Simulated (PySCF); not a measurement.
[Cu(CO)3]+, C₃CuO₃ (charge +1 and singlet state).
Geometry (PBE0-D3(BJ)/def2-SVP, Å), atoms numbered from 1 in this order:
```
atom  x, y, z in Å
Cu1    0.002   -0.015   -0.009
C2     1.973    0.016   -0.014
O3     3.093    0.032   -0.017
C4    -0.999    1.682   -0.084
O5    -1.560    2.650   -0.128
C6    -0.944   -1.741    0.070
O7    -1.473   -2.726    0.115
```

Computed, not measured: TDDFT B3LYP/def2-SVPD, vertical, gas phase, core orbitals frozen in the response in PySCF.

Ground-to-excited transition dipoles (e·a0, same axes as the geometry; the sign carries no meaning), for the states with f of 0.002 or more among the lowest 15:

| state | E (eV) | μx | μy | μz |
| --- | --- | --- | --- | --- |
| S3 | 5.412 | 0.001 | 0.021 | 0.457 |
| S4 | 5.606 | 0.187 | -0.011 | 0.000 |
| S5 | 5.609 | 0.010 | 0.185 | -0.009 |
| S7 | 6.239 | 1.038 | -0.090 | 0.002 |
| S8 | 6.244 | -0.091 | -1.039 | 0.047 |
| S9 | 6.350 | 0.015 | -0.157 | 0.007 |
| S10 | 6.367 | 0.143 | 0.010 | -0.001 |
| S15 | 6.544 | -0.005 | -0.006 | -0.127 |

(1) What oscillator strength does each state have?

(2) All atoms lie in one plane. Which transitions are polarised in it and which across it?

(3) How is the summed strength of these states shared among x, y and z?

(4) What peak molar absorption coefficient would the strongest computed level give as a lone Gaussian band 0.4 eV wide at half height?

Answers

(1) f = (2/3) ΔE |μ|² with ΔE in hartree (27.2114 eV).

```
state  |μ|² (au)  |μ| (D)      f
   S3      0.210     1.16  0.028
   S4      0.035     0.48  0.005
   S5      0.034     0.47  0.005
   S7      1.085     2.65  0.166
   S8      1.089     2.65  0.167
   S9      0.025     0.40  0.004
  S10      0.021     0.36  0.003
  S15      0.016     0.32  0.003
```

(2) In the plane: S4, S5, S7, S8, S9 and S10. Perpendicular: S3 and S15. 

(3) (2/3) Σ ΔE μα² gives 0.174 for x, 0.175 for y and 0.031 for z, 0.380 in all.

(4) ε(max) = 2.175×10⁸ f / FWHM, with the width in cm⁻¹. S7/S8 (f summed): 2.175×10⁸ × 0.3325 / 3226 ≈ 22000 L mol⁻¹ cm⁻¹.

S4/S5 and S7/S8 coincide within about 0.01 eV; within a degenerate level the directions of the single components are arbitrary.

All these states lie below the vertical ionisation energy of 16.70 eV (ΔSCF).

The TDDFT B3LYP/def2-SVPD run behind this (7 atoms in its input) needed 88 s on one thread of Arm Neoverse V1, with a peak memory of 0.75 GiB. The host was shared, so the time is rough.
